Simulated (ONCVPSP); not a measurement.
**Pseudopotential generation for Mn: ONCV, LDA (Perdew-Zunger), scalar-relativistic.**

* Element: Mn
* Generator: ONCVPSP 4.0.1
* Type: optimised norm-conserving Vanderbilt (ONCV)
* Functional: LDA (Perdew-Zunger)
* Relativity: scalar-relativistic
* Frozen core: [Ar]
* Valence charge: 7
* Reference configuration: 3d5 4s2
* Partial waves: 4s: rc 2.00 bohr, ncon 4, nbas 8, qcut 3.1 1/bohr, 2 projectors, debl 1.1 Ha; p scattering state at 0.35 Ha: rc 1.55 bohr, ncon 5, nbas 8, qcut 5.1 1/bohr, 3 projectors, debl 2.2 Ha; 3d: rc 0.90 bohr, ncon 4, nbas 9, qcut 9 1/bohr, 1 projector
* Local potential: polynomial inside 0.75 bohr (lpopt 1, dvloc0 1 Ha)
* Core correction: none

(1) Does the generator finish with these settings?

Results:

(1) No. ONCVPSP 4.0.1 stopped with "optimize: ERROR ps0norm > uunorm, code will stop": the continuity conditions at rc already need more norm inside rc than the all-electron wave has, so norm conservation cannot be met. It happened in the p channel.

The ONCVPSP run behind this lasted 1 s of wall time on one thread (processor not recorded).
